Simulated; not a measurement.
Program: an electronic-structure code. Geometries: PBE0-D4/def2-TZVP. ΔE: electronic, gas phase. CBS: MP2 limit from def2 TZ/QZ plus the TZ coupled-cluster correction, frozen cores. Functionals use def2-TZVPP. B3LYP here is the variant with VWN-RPA as its local correlation; programs differ in this. Each species was taken in one conformer, which may not be the lowest.

`CO[SiH2][SiH2]O` + `F[Si](Cl)(Cl)[SiH2]Cl` → `O[SiH2][SiH2][SiH2]Cl` + `CO[Si](F)(Cl)Cl`  (redistribution)

```csv
level,ΔE (kJ/mol)
PBE0-D4,-45.7
B3LYP-D4,-39.5
B2PLYP,-43.5
PBE0,-46.7
HF/def2-TZVPP,-48.9
MP2/def2-TZVPP,-46.9
CCSD/def2-TZVPP,-48.9
HF/CBS(def2),-49.3
```

Question: What does CCSD(T)/CBS give? (Best estimate.)

Answer: The calculation gave: -46.2 kJ/mol. The listed levels differ from it by 0.5, 6.7, 2.7, -0.5, -2.7, -0.7, -2.7, -3.1 kJ/mol.

Largest T1 diagnostic among the species: 0.012.

From PBE to PBE0 (25 % exact exchange), in def2-TZVPP and without D4, ΔE moves by −4.7 kJ/mol.

CCSD(T)/CBS has its own doubt, a few kJ/mol and more with outer-core shells, so smaller differences from it don't rank the levels.

Wall-clock times of runs on species here (8 to 13 atoms): PBE0-D4/def2-TZVPP single point (4 runs), 2.4 to 5.5 s each; CCSD(T)/def2-TZVPP single point (4 runs), 55 s to 3.8 min each. They ran on 4 threads of various Arm Neoverse and Intel Xeon processors (where recorded). Some hosts were shared, so the times are rough. The program was a development build.
